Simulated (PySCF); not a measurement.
Intended: H₄GeSe, singlet, at a GFN2-xTB geometry, PySCF with CASSCF(6,5)/6-31G.

The PySCF input:
```python
from pyscf import gto, scf, mcscf
import numpy

mol = gto.Mole()
mol.atom = '''
    Ge   -1.06809361    0.37189054    0.10719486
    Se    1.09227655   -0.42050576   -0.12420499
    H    -1.29571974    1.58568278   -0.74626518
    H    -1.99218069   -0.71874003   -0.33211227
    H    -1.36794473    0.72759380    1.53459331
    H     1.69743785    0.80216221    0.33651800
'''
mol.basis = '6-31g'
mol.verbose = 4
mol.build()

mf = scf.RHF(mol)
mf.kernel()
mc = mcscf.CASSCF(mf, 5, 7)
mc.fix_spin_(ss=0.0)
mc.kernel()
occ = numpy.linalg.eigvalsh(mc.fcisolver.make_rdm1(mc.ci, mc.ncas, mc.nelecas))[::-1]
ss = mc.fcisolver.spin_square(mc.ci, mc.ncas, mc.nelecas)[0]
print('natural occupations', occ.round(4), ' <S^2>', round(ss, 4))
```

Output, abridged:

```
******** <class 'pyscf.scf.hf.RHF'> ********
method = RHF
initial guess = minao
damping factor = 0
level_shift factor = 0
DIIS = <class 'pyscf.scf.diis.CDIIS'>
diis_start_cycle = 1
diis_space = 8
diis_damp = 0
SCF conv_tol = 1e-09
SCF conv_tol_grad = None
SCF max_cycles = 50
direct_scf = True
direct_scf_tol = 1e-13
Set gradient conv threshold to 3.16228e-05
Initial guess from minao.
init E= -4475.22241320811
  HOMO = -0.289435127531606  LUMO = 0.046909529954819  gap/eV = 9.15240
cycle= 1 E= -4476.78596268065  delta_E= -1.56  |g|= 0.266  |ddm|= 2.23
  HOMO = -0.333378422408005  LUMO = 0.0851297024108808  gap/eV = 11.38819
cycle= 2 E= -4476.81098353079  delta_E= -0.025  |g|= 0.109  |ddm|= 0.614
  HOMO = -0.354425148978908  LUMO = 0.0913589493451563  gap/eV = 12.13040
cycle= 3 E= -4476.81288693638  delta_E= -0.0019  |g|= 0.0246  |ddm|= 0.134
  HOMO = -0.353392535967918  LUMO = 0.0949571190873182  gap/eV = 12.20022
cycle= 4 E= -4476.81307956383  delta_E= -0.000193  |g|= 0.00458  |ddm|= 0.0531
  HOMO = -0.352561406634464  LUMO = 0.0952305246936298  gap/eV = 12.18504
cycle= 5 E= -4476.8130961451  delta_E= -1.66e-05  |g|= 0.00118  |ddm|= 0.0189
  HOMO = -0.352939446204173  LUMO = 0.0951332267204013  gap/eV = 12.19268
cycle= 6 E= -4476.81309696042  delta_E= -8.15e-07  |g|= 0.000452  |ddm|= 0.00354
  HOMO = -0.353014432759204  LUMO = 0.0951500039888016  gap/eV = 12.19518
cycle= 7 E= -4476.81309706554  delta_E= -1.05e-07  |g|= 0.000111  |ddm|= 0.00129
  HOMO = -0.352991575691619  LUMO = 0.0951579062850025  gap/eV = 12.19477
cycle= 8 E= -4476.81309707604  delta_E= -1.05e-08  |g|= 1.66e-05  |ddm|= 0.000468
  HOMO = -0.35299880887275  LUMO = 0.095156478918585  gap/eV = 12.19493
cycle= 9 E= -4476.81309707628  delta_E= -2.42e-10  |g|= 2.62e-06  |ddm|= 7.42e-05
  HOMO = -0.352998608625076  LUMO = 0.0951567668969058  gap/eV = 12.19493
Extra cycle  E= -4476.81309707627  delta_E= 7.28e-12  |g|= 9.91e-07  |ddm|= 8.26e-06
converged SCF energy = -4476.81309707627
Traceback (most recent call last):
  File "input.py", line 21, in <module>
  File "site-packages/pyscf/mcscf/mc1step.py", line 870, in kernel
  File "site-packages/pyscf/mcscf/casci.py", line 875, in check_sanity
  File "site-packages/pyscf/mcscf/casci.py", line 825, in ncore
AssertionError
```

Q: Find the mistake and give the fix.

A: The active electrons leave an odd number for the core. The run stops with an error: `AssertionError`. Mend: 6 active electrons.
```diff
 mf.kernel()
-mc = mcscf.CASSCF(mf, 5, 7)
+mc = mcscf.CASSCF(mf, 5, 6)
 mc.fix_spin_(ss=0.0)
```
The mended run converges to -4476.84361 Eh.
